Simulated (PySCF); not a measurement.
H9Si4, charge +1, singlet, geometry from GFN2-xTB (a state made from the parent by changing its charge), atoms displaced at random by about 0.03 Å a coordinate.

Input for PySCF:
```python
from pyscf import gto, scf, dft

mol = gto.M(
    atom='''
Si    2.94022043    1.18059619    0.09387693
Si    0.67550227    0.69305614   -0.27763048
Si   -0.61405176   -1.09763277    0.52825806
Si   -2.82049435   -0.90866013   -0.37832476
H     4.13395517    0.86661134   -0.67139274
H     3.52222423    2.04911483    1.13253508
H     0.12340489    2.06848031    0.08250712
H     0.71683134    0.77262931   -1.73260885
H     0.13049234   -2.23748362    0.20385805
H    -0.50573488   -0.99353544    1.97691692
H    -3.74591133   -0.83967757    0.74805250
H    -2.82903404    0.36466561   -1.15013818
H    -3.11556430   -2.03225150   -1.22451783
''',
    basis='sto-3g',
    charge=1,
    verbose=4,
)

mf = dft.RKS(mol)
mf.xc = 'b3lyp'
mf.kernel()
g = mf.nuc_grad_method()
grad = g.kernel()
```

**Question.** Give the total energy at the level PySCF with B3LYP/STO-3G, gradient.

**Answer.** -1149.7500 Eh

**Question.** What is the computed Mulliken (on the basis functions themselves) charges in atom order (B3LYP/STO-3G, gradient)?

**Answer.** Si1 0.64, Si2 0.31, Si3 0.33, Si4 0.44, H5 -0.04, H6 -0.04, H7 -0.08, H8 -0.09, H9 -0.10, H10 -0.10, H11 -0.09, H12 -0.10, H13 -0.09

**Question.** Estimate the HOMO-LUMO gap that B3LYP/STO-3G, gradient returns for this input.

**Answer.** 3.60 eV
